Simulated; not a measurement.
A made-up structure of C2H4ClSi (charge +1), closed shell:

```
8
angstrom
C 0.7465 1.0391 -0.3522
C -0.1203 1.2313 0.4747
Si -0.3219 -0.9068 -0.1244
Cl 0.7039 -1.9646 1.2089
H 1.5517 0.9708 -1.0613
H 1.4409 -2.9548 1.7042
H -1.7543 -0.7368 0.1631
H 0.0363 -1.1373 -1.5323
```

It is relaxed with PBE-D4/def2-SVP and then PBE0-D4/def2-TZVP. Atoms count as bonded within 1.22 times the sum of their covalent radii (H–H: 0.88 Å). The end point is not checked to be a true minimum.

**Question.** Does its bonding change? (A judgement: the text doesn't fix the answer.)

**Answer.** Computed: Yes. Formed: none; broken: C1–Si3.

Where it ends: The first stage lowers the energy by 4.22 eV in 22 steps. It ends as C₂H₄ClSi ([CH][C][SiH2][ClH]), total charge +1:
C1  (1.016, 1.577, -0.608)
C2  (0.482, 0.512, -0.417)
Si3  (-0.348, -1.032, -0.189)
Cl4  (1.005, -1.903, 1.478)
H5  (1.487, 2.523, -0.780)
H6  (0.426, -3.047, 1.677)
H7  (-1.629, -1.019, 0.532)
H8  (-0.157, -2.069, -1.212)
(Å)

Labels in which every atom is bracketed show which atoms are joined, not bond orders.

For scale, one of the runs: PBE0-D4/def2-TZVP relaxation, 160 basis functions, launched by `dft run in.yaml --threads 2 --pin off --events-out ev --progress --plain --max-ram 4352MiB`. Hardware: 2 CPU threads of an Intel Xeon Platinum 8488C, shared host. Wall time about 20 s.
